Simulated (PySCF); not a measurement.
Relaxation of singlet AtO₄⁻

Computed with PBE0/[At def2-SVPD with ECP60, O def2-SVPD], scalar-relativistic core potentials, density fitting, no spin–orbit coupling, PySCF. A (50,194) grid was used.

A start displaced from a saddle point along its imaginary mode, of D2d symmetry, held to at least that symmetry:

```xyz
5
charge -1 multiplicity 1, angstrom
At    0.0000    0.0000    0.0000
O     1.9801    0.0000   -0.1200
O     0.0000    1.9801    0.1200
O    -1.9801    0.0000   -0.1200
O     0.0000   -1.9801    0.1200
```

Problem. What does it relax to?

Solution. It ends at Td with At–O 1.948 Å (×4); O–At–O 109.5° (×6) (after a last refinement on a finer grid). A frequency run shows a minimum. Other isomers or separated fragments may lie lower.

Problem. How much energy is released, and in how many steps?

Solution. 224.1 kJ/mol in 10 steps.

No spin–orbit coupling is included, which matters more the heavier the element.

The relaxation took about 110 core-seconds on a shared host.
